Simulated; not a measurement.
Nudged elastic band run: H$_{6}$NO$_{2}$Sn

Input:

```yaml
crystal:
  periodic: [false, false, false]
  atoms:
    - { symbol: Sn, position_ang: [-0.623976, -0.496844, 0.448409] }
    - { symbol: H, position_ang: [-0.222244, 1.195694, 2.951251] }
    - { symbol: O, position_ang: [1.418912, -0.38902, 0.659286] }
    - { symbol: H, position_ang: [1.869885, -0.8288, -0.087688] }
    - { symbol: H, position_ang: [-1.134399, 1.142372, -0.001533] }
    - { symbol: O, position_ang: [-0.82738, -1.465137, -1.337097] }
    - { symbol: H, position_ang: [-0.651507, -2.42123, -1.24135] }
    - { symbol: "N", position_ang: [0.316026, 0.366486, 3.21255] }
    - { symbol: H, position_ang: [-0.290208, -0.423326, 3.445133] }
    - { symbol: H, position_ang: [1.03729, 0.123103, 2.516639] }
magnetization:
  spin_polarized: true
  initial_magnetization: 1
basis:
  gaussian: { orbitals: def2-SVP }
hamiltonian:
  xc: pbe
neb:
  order_check: false
  images: 5
  f_tol: 0.05
  max_iterations: 60
  final_atoms:
    - { symbol: Sn, position_ang: [0.65143883, 0.12387687, 0.4155129] }
    - { symbol: H, position_ang: [0.32384592, 0.06432086, 3.64897871] }
    - { symbol: O, position_ang: [1.35948155, -0.4630863, -1.43678903] }
    - { symbol: H, position_ang: [2.10763073, -1.08147143, -1.32304048] }
    - { symbol: H, position_ang: [-0.43357992, 1.44003505, -0.05785868] }
    - { symbol: O, position_ang: [-0.54659492, -1.51829496, 0.77519566] }
    - { symbol: H, position_ang: [-0.49913997, -2.09332109, -0.01299327] }
    - { symbol: "N", position_ang: [-0.29891717, 0.18715047, 2.84167852] }
    - { symbol: H, position_ang: [-0.74348119, -0.72044779, 2.61769563] }
    - { symbol: H, position_ang: [-1.02828487, 0.86453631, 3.09722004] }
  initial_path:
    images:
      - { positions_ang: [[-0.623976, -0.496844, 0.448409], [-0.222244, 1.195694, 2.951251], [1.418912, -0.38902, 0.659286], [1.869885, -0.8288, -0.087688], [-1.134399, 1.142372, -0.001533], [-0.82738, -1.465137, -1.337097], [-0.651507, -2.42123, -1.24135], [0.316026, 0.366486, 3.21255], [-0.290208, -0.423326, 3.445133], [1.03729, 0.123103, 2.516639]] }
      - { positions_ang: [[-0.41500256, -0.32541188, 0.30067024], [-0.16057599, 0.7883799, 2.63226965], [1.56625104, -0.2132557, 0.2369879], [1.99134434, -0.81627731, -0.30417174], [-1.05151185, 1.22826814, -0.18836959], [-0.82241033, -1.51601137, -1.12479684], [-0.85259681, -2.3226958, -0.81008195], [0.18911646, 0.22561931, 3.25960054], [-0.3686776, -0.57133717, 3.5823564], [0.81646228, 0.32601988, 2.98113541]] }
      - { positions_ang: [[-0.20602911, -0.15397976, 0.15293147], [-0.09890798, 0.3810658, 2.3132883], [1.71359009, -0.03749141, -0.1853102], [2.11280368, -0.80375462, -0.52065548], [-0.96862469, 1.31416428, -0.37520619], [-0.81744065, -1.56688574, -0.91249668], [-1.05368661, -2.2241616, -0.37881391], [0.06220692, 0.08475262, 3.30665107], [-0.4471472, -0.71934834, 3.7195798], [0.59563456, 0.52893676, 3.44563181]] }
      - { positions_ang: [[0.00294433, 0.01745235, 0.00519271], [-0.03723998, -0.0262483, 1.99430695], [1.86092913, 0.13827289, -0.6076083], [2.23426302, -0.79123193, -0.73713923], [-0.88573754, 1.40006042, -0.56204278], [-0.81247098, -1.61776011, -0.70019651], [-1.25477642, -2.12562739, 0.05245414], [-0.06470262, -0.05611407, 3.35370161], [-0.5256168, -0.86735951, 3.8568032], [0.37480685, 0.73185364, 3.91012822]] }
      - { positions_ang: [[0.21910917, 0.05292719, 0.14196611], [0.08312199, 0.00394142, 2.54586421], [1.69377994, -0.06218017, -0.88400188], [2.19205226, -0.88797843, -0.93243964], [-0.73501833, 1.4133853, -0.39398142], [-0.72384563, -1.58460506, -0.20839912], [-1.0028976, -2.11485862, 0.03063834], [-0.14277414, 0.02497411, 3.18302725], [-0.59823826, -0.81838894, 3.44376734], [-0.09289039, 0.7760812, 3.63915882]] }
      - { positions_ang: [[0.435274, 0.08840203, 0.2787395], [0.20348395, 0.03413114, 3.09742146], [1.52663074, -0.26263324, -1.16039546], [2.14984149, -0.98472493, -1.12774006], [-0.58429912, 1.42671018, -0.22592005], [-0.63522027, -1.55145001, 0.28339827], [-0.75101879, -2.10408986, 0.00882254], [-0.22084565, 0.10606229, 3.01235288], [-0.67085972, -0.76941836, 3.03073148], [-0.56058763, 0.82030875, 3.36818943]] }
      - { positions_ang: [[0.65143883, 0.12387687, 0.4155129], [0.32384592, 0.06432086, 3.64897871], [1.35948155, -0.4630863, -1.43678903], [2.10763073, -1.08147143, -1.32304048], [-0.43357992, 1.44003505, -0.05785868], [-0.54659492, -1.51829496, 0.77519566], [-0.49913997, -2.09332109, -0.01299327], [-0.29891717, 0.18715047, 2.84167852], [-0.74348119, -0.72044779, 2.61769563], [-1.02828487, 0.86453631, 3.09722004]] }
```

Command:

```bash
$ dft run input.yaml --threads 4 --pin off --max-ram 5120MiB --backend cpu --events-out ev --progress --plain --runs-dir out
```

Output, in part (warnings, iteration lines):

```
NEB end point (image 0): max|allowed force component| = 1.488e-2 eV/Å (the criterion of neb.relax_end_points is 1.000e-2)
NEB end point (image 6): max|allowed force component| = 2.616e-2 eV/Å (the criterion of neb.relax_end_points is 1.000e-2)
NEB iter   1: max|band force component| = 2.438e2 eV/Å  barrier→ = 45.9922 eV  barrier← = 46.2991 eV  Δτ_max = 0.2000 Å  (353 SCF iters)
NEB iter   2: max|band force component| = 5.664e1 eV/Å  barrier→ = 9.5404 eV  barrier← = 9.8473 eV  Δτ_max = 0.2000 Å  (191 SCF iters)
NEB iter   3: max|band force component| = 3.487e1 eV/Å  barrier→ = 5.2405 eV  barrier← = 5.5474 eV  Δτ_max = 0.2000 Å  (183 SCF iters)
NEB iter   4: max|band force component| = 1.388e1 eV/Å  barrier→ = 1.8069 eV  barrier← = 2.1138 eV  Δτ_max = 0.2000 Å  (184 SCF iters)
NEB iter   5: max|band force component| = 5.557e0 eV/Å  barrier→ = 0.5500 eV  barrier← = 0.8569 eV  Δτ_max = 0.2000 Å  (179 SCF iters)
NEB iter   6: max|band force component| = 4.662e0 eV/Å  barrier→ = 0.4371 eV  barrier← = 0.7440 eV  Δτ_max = 0.2000 Å  (176 SCF iters)
NEB iter   7: max|band force component| = 3.745e0 eV/Å  barrier→ = 1.2796 eV  barrier← = 1.5865 eV  Δτ_max = 0.2000 Å  (182 SCF iters)
NEB iter   8: max|band force component| = 1.908e0 eV/Å  barrier→ = 0.2919 eV  barrier← = 0.5989 eV  Δτ_max = 0.1997 Å  (177 SCF iters)
NEB iter   9: max|band force component| = 1.123e0 eV/Å  barrier→ = 0.2727 eV  barrier← = 0.5797 eV  Δτ_max = 0.1946 Å  (167 SCF iters)
NEB iter  10: max|band force component| = 9.682e-1 eV/Å  barrier→ = 0.3356 eV  barrier← = 0.6426 eV  Δτ_max = 0.2000 Å  (170 SCF iters)
NEB iter  11: max|band force component| = 4.763e-1 eV/Å  barrier→ = 0.2766 eV  barrier← = 0.5835 eV  CI = image 3  Δτ_max = 0.1993 Å  (171 SCF iters)
NEB iter  12: max|band force component| = 2.344e-1 eV/Å  barrier→ = 0.2890 eV  barrier← = 0.5959 eV  CI = image 3  Δτ_max = 0.1965 Å  (167 SCF iters)
NEB iter  13: max|band force component| = 7.863e-1 eV/Å  barrier→ = 0.2814 eV  barrier← = 0.5883 eV  CI = image 3  Δτ_max = 0.1001 Å  (166 SCF iters)
NEB iter  14: max|band force component| = 1.319e-1 eV/Å  barrier→ = 0.2784 eV  barrier← = 0.5853 eV  CI = image 3  Δτ_max = 0.1902 Å  (163 SCF iters)
NEB iter  15: max|band force component| = 1.341e-1 eV/Å  barrier→ = 0.2797 eV  barrier← = 0.5867 eV  CI = image 3  Δτ_max = 0.0566 Å  (167 SCF iters)
NEB iter  16: max|band force component| = 1.076e-1 eV/Å  barrier→ = 0.2780 eV  barrier← = 0.5849 eV  CI = image 3  Δτ_max = 0.0993 Å  (164 SCF iters)
NEB iter  17: max|band force component| = 7.536e-2 eV/Å  barrier→ = 0.2771 eV  barrier← = 0.5840 eV  CI = image 3  Δτ_max = 0.0996 Å  (164 SCF iters)
NEB iter  18: max|band force component| = 1.236e-1 eV/Å  barrier→ = 0.2732 eV  barrier← = 0.5801 eV  CI = image 3  Δτ_max = 0.0499 Å  (164 SCF iters)
NEB iter  19: max|band force component| = 1.214e-1 eV/Å  barrier→ = 0.2701 eV  barrier← = 0.5770 eV  CI = image 3  Δτ_max = 0.0500 Å  (156 SCF iters)
NEB iter  20: max|band force component| = 8.479e-2 eV/Å  barrier→ = 0.2663 eV  barrier← = 0.5732 eV  CI = image 3  Δτ_max = 0.0500 Å  (164 SCF iters)
NEB iter  21: max|band force component| = 7.815e-2 eV/Å  barrier→ = 0.2618 eV  barrier← = 0.5688 eV  CI = image 3  Δτ_max = 0.0500 Å  (163 SCF iters)
NEB iter  22: max|band force component| = 9.421e-2 eV/Å  barrier→ = 0.2567 eV  barrier← = 0.5637 eV  CI = image 3  Δτ_max = 0.0250 Å  (163 SCF iters)
NEB iter  23: max|band force component| = 8.958e-2 eV/Å  barrier→ = 0.2539 eV  barrier← = 0.5609 eV  CI = image 3  Δτ_max = 0.0250 Å  (164 SCF iters)
NEB iter  24: max|band force component| = 9.395e-2 eV/Å  barrier→ = 0.2510 eV  barrier← = 0.5579 eV  CI = image 3  Δτ_max = 0.0250 Å  (164 SCF iters)
NEB iter  25: max|band force component| = 9.925e-2 eV/Å  barrier→ = 0.2478 eV  barrier← = 0.5547 eV  CI = image 3  Δτ_max = 0.0498 Å  (165 SCF iters)
NEB iter  26: max|band force component| = 1.096e-1 eV/Å  barrier→ = 0.2410 eV  barrier← = 0.5479 eV  CI = image 3  Δτ_max = 0.0988 Å  (164 SCF iters)
NEB iter  27: max|band force component| = 1.353e-1 eV/Å  barrier→ = 0.2259 eV  barrier← = 0.5328 eV  CI = image 3  Δτ_max = 0.0983 Å  (163 SCF iters)
NEB iter  28: max|band force component| = 1.914e-1 eV/Å  barrier→ = 0.2103 eV  barrier← = 0.5173 eV  CI = image 3  Δτ_max = 0.0500 Å  (161 SCF iters)
NEB iter  29: max|band force component| = 2.154e-1 eV/Å  barrier→ = 0.2192 eV  barrier← = 0.5262 eV  CI = image 3  Δτ_max = 0.0498 Å  (154 SCF iters)
NEB iter  30: max|band force component| = 2.297e-1 eV/Å  barrier→ = 0.2110 eV  barrier← = 0.5179 eV  CI = image 3  Δτ_max = 0.1005 Å  (156 SCF iters)
NEB iter  31: max|band force component| = 2.566e-1 eV/Å  barrier→ = 0.2013 eV  barrier← = 0.5082 eV  CI = image 3  Δτ_max = 0.1009 Å  (156 SCF iters)
NEB iter  32: max|band force component| = 2.288e-1 eV/Å  barrier→ = 0.2189 eV  barrier← = 0.5258 eV  CI = image 3  Δτ_max = 0.1007 Å  (162 SCF iters)
NEB iter  33: max|band force component| = 2.798e-1 eV/Å  barrier→ = 0.2366 eV  barrier← = 0.5435 eV  CI = image 3  Δτ_max = 0.1008 Å  (161 SCF iters)
NEB iter  34: max|band force component| = 2.332e-1 eV/Å  barrier→ = 0.2575 eV  barrier← = 0.5644 eV  CI = image 3  Δτ_max = 0.1930 Å  (165 SCF iters)
NEB iter  35: max|band force component| = 3.319e-1 eV/Å  barrier→ = 0.2723 eV  barrier← = 0.5792 eV  CI = image 3  Δτ_max = 0.1939 Å  (169 SCF iters)
NEB iter  36: max|band force component| = 4.200e-1 eV/Å  barrier→ = 0.2467 eV  barrier← = 0.5536 eV  CI = image 3  Δτ_max = 0.1930 Å  (162 SCF iters)
NEB iter  37: max|band force component| = 2.143e-1 eV/Å  barrier→ = 0.2630 eV  barrier← = 0.5699 eV  CI = image 3  Δτ_max = 0.1930 Å  (164 SCF iters)
NEB iter  38: max|band force component| = 2.196e-1 eV/Å  barrier→ = 0.2309 eV  barrier← = 0.5378 eV  CI = image 3  Δτ_max = 0.1915 Å  (161 SCF iters)
NEB iter  39: max|band force component| = 1.649e0 eV/Å  barrier→ = 0.2004 eV  barrier← = 0.5073 eV  CI = image 2  Δτ_max = 0.1978 Å  (161 SCF iters)
NEB iter  40: max|band force component| = 1.525e0 eV/Å  barrier→ = 0.2315 eV  barrier← = 0.5384 eV  CI = image 3  Δτ_max = 0.1976 Å  (170 SCF iters)
NEB iter  41: max|band force component| = 2.870e-1 eV/Å  barrier→ = 0.2099 eV  barrier← = 0.5168 eV  CI = image 3  Δτ_max = 0.1991 Å  (168 SCF iters)
NEB iter  42: max|band force component| = 2.129e-1 eV/Å  barrier→ = 0.2406 eV  barrier← = 0.5475 eV  CI = image 3  Δτ_max = 0.2000 Å  (162 SCF iters)
NEB iter  43: max|band force component| = 3.666e-1 eV/Å  barrier→ = 0.2889 eV  barrier← = 0.5958 eV  CI = image 3  Δτ_max = 0.1018 Å  (164 SCF iters)
NEB iter  44: max|band force component| = 3.898e-1 eV/Å  barrier→ = 0.2966 eV  barrier← = 0.6035 eV  CI = image 3  Δτ_max = 0.2000 Å  (164 SCF iters)
NEB iter  45: max|band force component| = 3.787e-1 eV/Å  barrier→ = 0.3041 eV  barrier← = 0.6110 eV  CI = image 3  Δτ_max = 0.2000 Å  (161 SCF iters)
NEB iter  46: max|band force component| = 4.847e-1 eV/Å  barrier→ = 0.3055 eV  barrier← = 0.6124 eV  CI = image 3  Δτ_max = 0.1142 Å  (159 SCF iters)
NEB iter  47: max|band force component| = 4.503e-1 eV/Å  barrier→ = 0.2952 eV  barrier← = 0.6021 eV  CI = image 3  Δτ_max = 0.1949 Å  (163 SCF iters)
NEB iter  48: max|band force component| = 2.469e-1 eV/Å  barrier→ = 0.2824 eV  barrier← = 0.5893 eV  CI = image 3  Δτ_max = 0.1330 Å  (156 SCF iters)
NEB iter  49: max|band force component| = 2.008e-1 eV/Å  barrier→ = 0.2831 eV  barrier← = 0.5900 eV  CI = image 3  Δτ_max = 0.1177 Å  (164 SCF iters)
NEB iter  50: max|band force component| = 1.570e-1 eV/Å  barrier→ = 0.2747 eV  barrier← = 0.5816 eV  CI = image 3  Δτ_max = 0.1962 Å  (162 SCF iters)
NEB iter  51: max|band force component| = 1.348e-1 eV/Å  barrier→ = 0.2591 eV  barrier← = 0.5660 eV  CI = image 3  Δτ_max = 0.0991 Å  (163 SCF iters)
NEB iter  52: max|band force component| = 1.467e-1 eV/Å  barrier→ = 0.2463 eV  barrier← = 0.5532 eV  CI = image 3  Δτ_max = 0.0989 Å  (163 SCF iters)
NEB iter  53: max|band force component| = 1.693e-1 eV/Å  barrier→ = 0.2310 eV  barrier← = 0.5380 eV  CI = image 3  Δτ_max = 0.1930 Å  (160 SCF iters)
NEB iter  54: max|band force component| = 1.450e0 eV/Å  barrier→ = 0.2000 eV  barrier← = 0.5069 eV  CI = image 2  Δτ_max = 0.1000 Å  (162 SCF iters)
NEB iter  55: max|band force component| = 1.205e0 eV/Å  barrier→ = 0.2244 eV  barrier← = 0.5313 eV  CI = image 3  Δτ_max = 0.1967 Å  (165 SCF iters)
NEB iter  56: max|band force component| = 2.885e-1 eV/Å  barrier→ = 0.2198 eV  barrier← = 0.5267 eV  CI = image 3  Δτ_max = 0.1983 Å  (164 SCF iters)
NEB iter  57: max|band force component| = 2.354e-1 eV/Å  barrier→ = 0.2292 eV  barrier← = 0.5361 eV  CI = image 3  Δτ_max = 0.2000 Å  (161 SCF iters)
NEB iter  58: max|band force component| = 2.856e-1 eV/Å  barrier→ = 0.2549 eV  barrier← = 0.5618 eV  CI = image 3  Δτ_max = 0.2000 Å  (162 SCF iters)
NEB iter  59: max|band force component| = 3.591e-1 eV/Å  barrier→ = 0.2767 eV  barrier← = 0.5836 eV  CI = image 3  Δτ_max = 0.1944 Å  (163 SCF iters)
NEB iter  60: max|band force component| = 2.760e-1 eV/Å  barrier→ = 0.2494 eV  barrier← = 0.5563 eV  CI = image 3  Δτ_max = 0.1774 Å  (164 SCF iters)
Error: NEB band did not converge after 60 iterations: max|band force component| = 2.76e-1 eV/Å (threshold 5.0e-2); raise `neb.max_iterations` in a new run, which can start from the last band evaluated (`neb.initial_path`, with `crystal.atoms` and `neb.final_atoms` set to its first and last images), …
```

It did not converge within its limit. The band didn't meet its force threshold, so its energies are provisional: the largest band force was still 0.28 eV/Å, and over the last iterations the top moved between 0.25 and 0.28 eV. Neighbouring images lie up to 1.9 Å apart, so the band is torn or far too coarse.

Final band:

| image | path coordinate (Å) | energy (eV) |
| --- | --- | --- |
| 0 | 0.00 | 0.000 |
| 1 | 1.94 | 0.039 |
| 2 | 3.87 | 0.186 |
| 3 | 5.81 | 0.249 |
| 4 | 7.41 | 0.195 |
| 5 | 9.00 | -0.088 |
| 6 | 10.60 | -0.307 |

Run time: 6.2 min on 4 threads of Arm Neoverse V2, on a shared host, peak memory 0.22 GiB.
